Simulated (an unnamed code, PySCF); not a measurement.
Species: C$_{4}$H$_{5}$GeO, charge 0, multiplicity 2. SMILES: [c]1([GeH3])oc[c]c1
Geometry: optimised at B3LYP-D3(BJ)/def2-TZVP (unnamed code).

Unscaled harmonic wavenumbers (cm⁻¹) in rising order, each level at the stationary point that it reaches from this structure (no distance between atoms moves by over 0.3 Å); the order of modes can differ between levels, and a negative number is imaginary. B3LYP-D3(BJ)/def2-TZVP (PySCF, at the structure above): 82, 156, 183, 334, 547, 556, 580, 671, 760, 821, 830, 874, 882, 889, 905, 1057, 1073, 1140, 1211, 1334, 1466, 1542, 2142, 2143, 2157, 3261, 3293.

HF/3-21G (unnamed code): 106, 183, 189, 366, 570, 622, 629, 725, 818, 919, 929, 953, 959, 970, 996, 1093, 1112, 1203, 1283, 1380, 1478, 1582, 2146, 2151, 2172, 3461, 3504. Zero-point energy 46.5 against 44.2 kcal/mol; where all levels lie over 400 cm⁻¹, the wavenumbers are on average 1.061 times those of B3LYP-D3(BJ)/def2-TZVP.

HF/6-31G* with LANL2DZ past Ar (unnamed code): 96, 170, 195, 343, 576, 610, 633, 711, 781, 906, 921, 939, 956, 958, 974, 1132, 1170, 1273, 1286, 1427, 1513, 1622, 2206, 2212, 2224, 3449, 3489. Zero-point energy 46.9 against 44.2 kcal/mol; where all levels lie over 400 cm⁻¹, the wavenumbers are on average 1.068 times those of B3LYP-D3(BJ)/def2-TZVP.

B3LYP/6-31G* with LANL2DZ past Ar (unnamed code): 84, 158, 184, 326, 546, 556, 580, 664, 750, 815, 839, 877, 877, 893, 904, 1062, 1094, 1156, 1220, 1352, 1475, 1559, 2101, 2107, 2118, 3279, 3316. Zero-point energy 44.2 against 44.2 kcal/mol; where all levels lie over 400 cm⁻¹, the wavenumbers are on average 1.001 times those of B3LYP-D3(BJ)/def2-TZVP.
